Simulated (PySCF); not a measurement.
Checking a proposed structure

A compound C$_{4}$H$_{5}$F$_{3}$O$_{2}$Si gives the data below (simulated from a calculation) and was assigned the structure `O=CO[SiH2]CC(F)=C(F)F`.

¹³C{¹H} NMR (computed): δ 242.9 (CH), 198.3 (C), 126.2 (C), 27.9 (CH2).

¹H NMR (300 MHz, computed): δ 12.21 (t, 1H), 4.22 (m, 2H), 2.96 (t, 2H).

PySCF calculation with structure optimised with GFN2-xTB and NMR shieldings at PBE0/pcSseg-1/GIAO; in vacuum, rapidly exchanging positions averaged, non-relativistic, single conformer.

Referencing at the same level of theory: TMS for ¹H (31.72 ppm) and ¹³C (186.93 ppm).

**Question.** Compare with the shifts computed for the proposed structure, pairing carbons in order of shift.

**Answer.** Mapped SMILES: `[O:1]=[CH:2][O:3][SiH2:4][CH2:5][C:6]([F:7])=[C:8]([F:9])[F:10]`. Each H is labelled by its parent atom.

```csv
atom,computed for proposal,given list,difference
C8,166.4,242.9,-76.5
C2,165.3,198.3,-33.0
C6,135.2,126.2,+9.0
C5,15.9,27.9,-12.0
```

The rms difference is 42.3 ppm and the largest -76.5 ppm at C8 (fully substituted alkene carbon). The carbon types in order of shift don't match either: C, CH, C, CH2 for the proposal against CH, C, C, CH2 in the data. The proposal doesn't fit.

**Question.** Which isomer fits?

**Answer.** SMILES FC(C(C[SiH2]C=O)=O)(F)F.

1. Carbon types of the structure: 2 × C, 1 × CH, 1 × CH2, leaving 2 H on heteroatoms.
2. δC 242.9: carbonyl carbon.
3. δC 198.3: ketone carbonyl carbon; the double bond to the heteroatom, with no lone-pair donor beside it, deshields it most.
4. δC 126.2: CF3 carbon; 3 electronegative neighbours deshield it.
5. δH 12.21: hydrogen on a carbonyl carbon.

The shifts were computed for this structure.

Splittings by ¹⁹F in the carbon and heteronuclear signals aren't shown, as no couplings were computed. Shifts are as computed. Against solution values, carbons near 30 ppm lie about +3 ppm off and those near 130 ppm about +5 ppm. Of 1309 compounds with measured shifts, 239 miss one by over three times the rms of a fit or turn the order of signals round; such compounds aren't used in these exercises. Multiplicities follow the n + 1 count of equivalent neighbours, as no J values were calculated; m marks all less simple cases, F and P coupling included.

Of two timed runs behind this (PBE0/pcSseg-1 NMR shielding; inputs of 15 atoms), the shorter took 66 s of wall time and the longer 76 s, on one thread of Arm Neoverse N1. The hosts were shared with other jobs, which can slow a run.
